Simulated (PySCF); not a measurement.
PySCF input file for Al(Me)(OMe)(NH2) (C2H8AlNO), SMILES C[O][Al]([CH3])[NH2], ωB97X/def2-TZVP. Coordinates come from a PBE-D3(BJ)/def2-SVP optimisation. The values are those of a single conformer.

```python
import numpy as np
from pyscf import gto, scf, dft, lo
from pyscf.data import radii
from pyscf.prop.polarizability import rks as pol

mol = gto.M(
    atom='''
    Al    0.14284209    0.20020737    0.42477982
    C     1.35428259   -0.26199991    1.88484815
    H     1.06026401   -1.22609030    2.34982131
    H     1.37556464    0.50703598    2.68352942
    H     2.39110701   -0.39085546    1.51000009
    O     0.00296236   -0.90603728   -0.88524423
    C    -0.69732920   -0.99359311   -2.08910373
    H    -1.32831726   -0.09727827   -2.30935874
    H     0.00123630   -1.11730269   -2.94975559
    H    -1.37713161   -1.87803994   -2.09546798
    N    -0.81354645    1.70896579    0.39973607
    H    -0.78763094    2.42040651    1.13322163
    H    -1.46263335    1.99852401   -0.33479291
    ''',
    basis='def2-TZVP',
    charge=0,
    spin=0,
    max_memory=1600,
    verbose=4,
)
mf = dft.RKS(mol, xc='wb97x').density_fit(auxbasis='def2-universal-jkfit')
mf.grids.level = 3
mf.conv_tol = 1e-10
mf.max_cycle = 100
mf.kernel()
mf.analyze()

# [left out here: the lines that compute and print the populations, bond orders and multipoles]
```

Output:

```
PySCF version 2.14.0

[INPUT] verbose = 4
[INPUT] num. atoms = 13
[INPUT] num. electrons = 48
[INPUT] charge = 0
[INPUT] spin (= nelec alpha-beta = 2S) = 0
[INPUT] symmetry False subgroup None
[INPUT] Mole.unit = angstrom
[INPUT] Symbol           X                Y                Z      unit          X                Y                Z       unit  Magmom
[INPUT]  1 Al     0.142842090000   0.200207370000   0.424779820000 AA    0.269932429160   0.378337097419   0.802717523042 Bohr   0.0
[INPUT]  2 C      1.354282590000  -0.261999910000   1.884848150000 AA    2.559223190367  -0.495108074561   3.561846789893 Bohr   0.0
[INPUT]  3 H      1.060264010000  -1.226090300000   2.349821310000 AA    2.003608598633  -2.316974870986   4.440518717567 Bohr   0.0
[INPUT]  4 H      1.375564640000   0.507035980000   2.683529420000 AA    2.599440436236   0.958159137500   5.071135651013 Bohr   0.0
[INPUT]  5 H      2.391107010000  -0.390855460000   1.510000090000 AA    4.518537383428  -0.738609773691   2.853486618169 Bohr   0.0
[INPUT]  6 O      0.002962360000  -0.906037280000  -0.885244230000 AA    0.005598049082  -1.712162317846  -1.672869148051 Bohr   0.0
[INPUT]  7 C     -0.697329200000  -0.993593110000  -2.089103730000 AA   -1.317761206662  -1.877618857155  -3.947833895507 Bohr   0.0
[INPUT]  8 H     -1.328317260000  -0.097278270000  -2.309358740000 AA   -2.510155827933  -0.183829288171  -4.364055541971 Bohr   0.0
[INPUT]  9 H      0.001236300000  -1.117302690000  -2.949755590000 AA    0.002336268408  -2.111396082340  -5.574230199505 Bohr   0.0
[INPUT] 10 H     -1.377131610000  -1.878039940000  -2.095467980000 AA   -2.602401580381  -3.548981137595  -3.959860584996 Bohr   0.0
[INPUT] 11 N     -0.813546450000   1.708965790000   0.399736070000 AA   -1.537379980112   3.229477299351   0.755391694410 Bohr   0.0
[INPUT] 12 H     -0.787630940000   2.420406510000   1.133221630000 AA   -1.488406763834   4.573905414014   2.141478519133 Bohr   0.0
[...]
MO #180 energy= 4.43793430175521   occ= 0
MO #181 energy= 4.53520581220751   occ= 0
MO #182 energy= 4.63235570529075   occ= 0
MO #183 energy= 4.76312992699796   occ= 0
MO #184 energy= 4.91619888173164   occ= 0
MO #185 energy= 4.92338432996535   occ= 0
MO #186 energy= 5.14864317858053   occ= 0
MO #187 energy= 5.23175206606592   occ= 0
MO #188 energy= 5.29584187343841   occ= 0
MO #189 energy= 5.31590418802035   occ= 0
MO #190 energy= 5.42728559199922   occ= 0
MO #191 energy= 5.49391703192533   occ= 0
MO #192 energy= 5.50124610554865   occ= 0
MO #193 energy= 5.74958978489646   occ= 0
MO #194 energy= 5.9136196832428    occ= 0
MO #195 energy= 5.97432840285904   occ= 0
MO #196 energy= 6.23065382475563   occ= 0
MO #197 energy= 6.59136642657907   occ= 0
MO #198 energy= 6.71485076513125   occ= 0
MO #199 energy= 6.91402223023258   occ= 0
MO #200 energy= 7.04067512991001   occ= 0
MO #201 energy= 7.28645121676993   occ= 0
MO #202 energy= 8.34205375009221   occ= 0
MO #203 energy= 9.34578333980636   occ= 0
MO #204 energy= 9.81975487717766   occ= 0
MO #205 energy= 9.88658372520679   occ= 0
MO #206 energy= 22.224025196098    occ= 0
MO #207 energy= 22.3875861692457   occ= 0
MO #208 energy= 31.764880380787    occ= 0
MO #209 energy= 43.85295186299     occ= 0
 ** Mulliken pop on meta-lowdin orthogonal AOs  **
 ** Mulliken pop  **
pop of  0 Al 1s           1.99997
pop of  0 Al 2s           1.99939
pop of  0 Al 3s           0.69275
pop of  0 Al 4s           0.00349
pop of  0 Al 5s           0.00019
pop of  0 Al 2px          1.99982
pop of  0 Al 2py          1.99983
pop of  0 Al 2pz          1.99983
pop of  0 Al 3px          0.40518
pop of  0 Al 3py          0.38961
pop of  0 Al 3pz          0.41054
pop of  0 Al 4px          0.00349
pop of  0 Al 4py          0.00579
pop of  0 Al 4pz          0.00490
pop of  0 Al 5px          0.00021
pop of  0 Al 5py          0.00025
pop of  0 Al 5pz          0.00023
pop of  0 Al 6px          0.00024
pop of  0 Al 6py          0.00051
pop of  0 Al 6pz          0.00040
pop of  0 Al 3dxy         0.00977
pop of  0 Al 3dyz         0.00663
pop of  0 Al 3dz^2        0.00846
pop of  0 Al 3dxz         0.00813
pop of  0 Al 3dx2-y2      0.01352
pop of  0 Al 4dxy         0.00083
pop of  0 Al 4dyz         0.00128
pop of  0 Al 4dz^2        0.00122
pop of  0 Al 4dxz         0.00081
pop of  0 Al 4dx2-y2      0.00064
pop of  0 Al 4f-3         0.00058
pop of  0 Al 4f-2         0.00062
pop of  0 Al 4f-1         0.00044
pop of  0 Al 4f+0         0.00049
pop of  0 Al 4f+1         0.00029
pop of  0 Al 4f+2         0.00032
pop of  0 Al 4f+3         0.00035
pop of  1 C 1s            1.99991
pop of  1 C 2s            1.07601
pop of  1 C 3s            0.00090
pop of  1 C 4s            0.00282
pop of  1 C 5s            0.00026
pop of  1 C 2px           1.19959
pop of  1 C 2py           1.13415
pop of  1 C 2pz           1.22361
pop of  1 C 3px           0.00143
pop of  1 C 3py           0.00129
pop of  1 C 3pz           0.00147
pop of  1 C 4px           0.00021
pop of  1 C 4py           0.00013
pop of  1 C 4pz           0.00033
pop of  1 C 3dxy          0.00040
pop of  1 C 3dyz          0.00093
pop of  1 C 3dz^2         0.00032
pop of  1 C 3dxz          0.00081
pop of  1 C 3dx2-y2       0.00086
pop of  1 C 4dxy          0.00010
pop of  1 C 4dyz          0.00044
pop of  1 C 4dz^2         0.00032
pop of  1 C 4dxz          0.00012
pop of  1 C 4dx2-y2       0.00038
pop of  1 C 4f-3          0.00001
pop of  1 C 4f-2          0.00016
pop of  1 C 4f-1          0.00023
pop of  1 C 4f+0          0.00003
pop of  1 C 4f+1          0.00011
pop of  1 C 4f+2          0.00101
pop of  1 C 4f+3          0.00022
pop of  2 H 1s            0.86741
pop of  2 H 2s            0.00321
pop of  2 H 3s            0.00183
pop of  2 H 2px           0.00015
pop of  2 H 2py           0.00053
pop of  2 H 2pz           0.00022
pop of  3 H 1s            0.87459
pop of  3 H 2s            0.00300
pop of  3 H 3s            0.00177
pop of  3 H 2px           0.00009
pop of  3 H 2py           0.00036
pop of  3 H 2pz           0.00046
pop of  4 H 1s            0.86745
pop of  4 H 2s            0.00321
pop of  4 H 3s            0.00183
pop of  4 H 2px           0.00065
pop of  4 H 2py           0.00005
pop of  4 H 2pz           0.00020
pop of  5 O 1s            1.99996
pop of  5 O 2s            1.58473
pop of  5 O 3s            0.00215
pop of  5 O 4s            0.00052
pop of  5 O 5s            0.00006
pop of  5 O 2px           1.73752
pop of  5 O 2py           1.82388
pop of  5 O 2pz           1.47055
pop of  5 O 3px           0.00585
pop of  5 O 3py           0.00603
pop of  5 O 3pz           0.00318
pop of  5 O 4px           0.00035
pop of  5 O 4py           0.00086
pop of  5 O 4pz           0.00059
pop of  5 O 3dxy          0.00090
pop of  5 O 3dyz          0.00145
pop of  5 O 3dz^2         0.00093
pop of  5 O 3dxz          0.00169
pop of  5 O 3dx2-y2       0.00129
pop of  5 O 4dxy          0.00011
pop of  5 O 4dyz          0.00029
pop of  5 O 4dz^2         0.00012
pop of  5 O 4dxz          0.00013
pop of  5 O 4dx2-y2       0.00016
pop of  5 O 4f-3          0.00001
pop of  5 O 4f-2          0.00013
pop of  5 O 4f-1          0.00023
pop of  5 O 4f+0          0.00022
pop of  5 O 4f+1          0.00029
pop of  5 O 4f+2          0.00018
pop of  5 O 4f+3          0.00001
pop of  6 C 1s            1.99991
pop of  6 C 2s            1.00172
pop of  6 C 3s            0.00254
pop of  6 C 4s            0.00110
pop of  6 C 5s            0.00011
pop of  6 C 2px           1.04449
pop of  6 C 2py           1.11990
pop of  6 C 2pz           0.88403
pop of  6 C 3px           0.00391
pop of  6 C 3py           0.00288
pop of  6 C 3pz           0.00457
pop of  6 C 4px           0.00020
pop of  6 C 4py           0.00027
pop of  6 C 4pz           0.00056
pop of  6 C 3dxy          0.00207
pop of  6 C 3dyz          0.00227
pop of  6 C 3dz^2         0.00316
pop of  6 C 3dxz          0.00268
pop of  6 C 3dx2-y2       0.00100
pop of  6 C 4dxy          0.00017
pop of  6 C 4dyz          0.00006
pop of  6 C 4dz^2         0.00004
pop of  6 C 4dxz          0.00015
pop of  6 C 4dx2-y2       0.00011
pop of  6 C 4f-3          0.00003
pop of  6 C 4f-2          0.00015
pop of  6 C 4f-1          0.00003
pop of  6 C 4f+0          0.00014
pop of  6 C 4f+1          0.00102
pop of  6 C 4f+2          0.00003
pop of  6 C 4f+3          0.00066
pop of  7 H 1s            0.91544
pop of  7 H 2s            0.00351
pop of  7 H 3s            0.00199
pop of  7 H 2px           0.00040
pop of  7 H 2py           0.00074
pop of  7 H 2pz           0.00017
pop of  8 H 1s            0.89340
pop of  8 H 2s            0.00403
pop of  8 H 3s            0.00215
pop of  8 H 2px           0.00055
pop of  8 H 2py           0.00010
pop of  8 H 2pz           0.00053
pop of  9 H 1s            0.89422
pop of  9 H 2s            0.00399
pop of  9 H 3s            0.00215
pop of  9 H 2px           0.00036
pop of  9 H 2py           0.00070
pop of  9 H 2pz           0.00013
pop of  10 N 1s           1.99993
pop of  10 N 2s           1.33206
pop of  10 N 3s           0.00139
pop of  10 N 4s           0.00163
pop of  10 N 5s           0.00015
pop of  10 N 2px          1.57388
pop of  10 N 2py          1.46786
pop of  10 N 2pz          1.34385
pop of  10 N 3px          0.01668
pop of  10 N 3py          0.00732
pop of  10 N 3pz          0.00735
pop of  10 N 4px          0.00085
pop of  10 N 4py          0.00094
pop of  10 N 4pz          0.00046
pop of  10 N 3dxy         0.00119
pop of  10 N 3dyz         0.00105
pop of  10 N 3dz^2        0.00034
pop of  10 N 3dxz         0.00119
pop of  10 N 3dx2-y2      0.00049
pop of  10 N 4dxy         0.00022
pop of  10 N 4dyz         0.00017
pop of  10 N 4dz^2        0.00004
pop of  10 N 4dxz         0.00010
pop of  10 N 4dx2-y2      0.00013
pop of  10 N 4f-3         0.00020
pop of  10 N 4f-2         0.00025
pop of  10 N 4f-1         0.00033
pop of  10 N 4f+0         0.00005
pop of  10 N 4f+1         0.00027
pop of  10 N 4f+2         0.00038
pop of  10 N 4f+3         0.00026
pop of  11 H 1s           0.76014
pop of  11 H 2s           0.00413
pop of  11 H 3s           0.00336
pop of  11 H 2px          0.00099
pop of  11 H 2py          0.00076
pop of  11 H 2pz          0.00076
pop of  12 H 1s           0.76310
pop of  12 H 2s           0.00439
pop of  12 H 3s           0.00340
pop of  12 H 2px          0.00118
pop of  12 H 2py          0.00055
pop of  12 H 2pz          0.00075
 [note: PySCF takes these on meta-Lowdin orbitals]
 ** Mulliken atomic charges  **
charge of    0Al =      1.02902
charge of    1C =     -0.64856
charge of    2H =      0.12665
charge of    3H =      0.11973
charge of    4H =      0.12661
charge of    5O =     -0.64438
charge of    6C =     -0.07997
charge of    7H =      0.07776
charge of    8H =      0.09923
charge of    9H =      0.09845
charge of   10N =     -0.76103
charge of   11H =      0.22986
charge of   12H =      0.22663
Dipole moment(X, Y, Z, Debye): -0.75228,  1.23575,  0.01768
Mulliken charges [ 0.679  -0.5961  0.134   0.1238  0.1339 -0.3892 -0.1487  0.0783  0.1029
  0.1023 -0.6824  0.2322  0.2299] spin [0. 0. 0. 0. 0. 0. 0. 0. 0. 0. 0. 0. 0.]
lowdin charges [ 0.0286 -0.4823  0.14    0.1338  0.14    0.0627 -0.3743  0.0971  0.1032
  0.103  -0.2776  0.1639  0.1619] spin [0. 0. 0. 0. 0. 0. 0. 0. 0. 0. 0. 0. 0.]
meta_lowdin charges [ 1.029  -0.6486  0.1266  0.1197  0.1266 -0.6444 -0.08    0.0778  0.0992
  0.0984 -0.761   0.2299  0.2266] spin [0. 0. 0. 0. 0. 0. 0. 0. 0. 0. 0. 0. 0.]
IAO charges [ 1.2073 -0.8046  0.1538  0.1467  0.1538 -0.6756 -0.1567  0.1011  0.1259
  0.1249 -0.8971  0.2619  0.2585] spin [0. 0. 0. 0. 0. 0. 0. 0. 0. 0. 0. 0. 0.]
bond order Al1-C2: Mayer 0.988, Wiberg (Lowdin) 1.158
bond order Al1-H3: Mayer 0.020, Wiberg (Lowdin) 0.113
bond order C2-H3: Mayer 0.949, Wiberg (Lowdin) 0.889
bond order Al1-H4: Mayer 0.011, Wiberg (Lowdin) 0.108
bond order C2-H4: Mayer 0.954, Wiberg (Lowdin) 0.895
bond order Al1-H5: Mayer 0.020, Wiberg (Lowdin) 0.113
bond order C2-H5: Mayer 0.949, Wiberg (Lowdin) 0.889
bond order Al1-O6: Mayer 1.143, Wiberg (Lowdin) 1.494
bond order Al1-C7: Mayer 0.039, Wiberg (Lowdin) 0.191
bond order O6-C7: Mayer 0.964, Wiberg (Lowdin) 1.581
bond order C7-H8: Mayer 0.974, Wiberg (Lowdin) 0.936
bond order C7-H9: Mayer 0.976, Wiberg (Lowdin) 0.943
bond order C7-H10: Mayer 0.976, Wiberg (Lowdin) 0.943
bond order Al1-N11: Mayer 1.149, Wiberg (Lowdin) 1.532
bond order Al1-H12: Mayer 0.017, Wiberg (Lowdin) 0.108
bond order N11-H12: Mayer 0.923, Wiberg (Lowdin) 0.948
bond order Al1-H13: Mayer 0.018, Wiberg (Lowdin) 0.105
bond order N11-H13: Mayer 0.925, Wiberg (Lowdin) 0.950
dipole / D [-0.7523  1.2357  0.0177] traceless quadrupole (Buckingham) / D A [[-0.5461  0.1427  0.7966]
 [ 0.1427 -0.4551  0.7457]
 [ 0.7966  0.7457  1.0012]]
ESP charges [ 1.3327 -1.0579  0.2177  0.2383  0.2173 -0.5887 -0.0786  0.0545  0.0814
  0.0797 -1.3798  0.4327  0.4509]
Isotropic polarizability 59.9783761247
Polarizability anisotropy 5.87523737295
 [note: both in bohr^3; PySCF takes this anisotropy from the diagonal elements only, so it depends on the axes. The off-diagonal elements here (xy -3.07, xz 6.22, yz 2.59) make the true, rotation-invariant anisotropy much larger]
```

The calculation finished and met its thresholds.

Cost: very roughly 90 core-seconds.
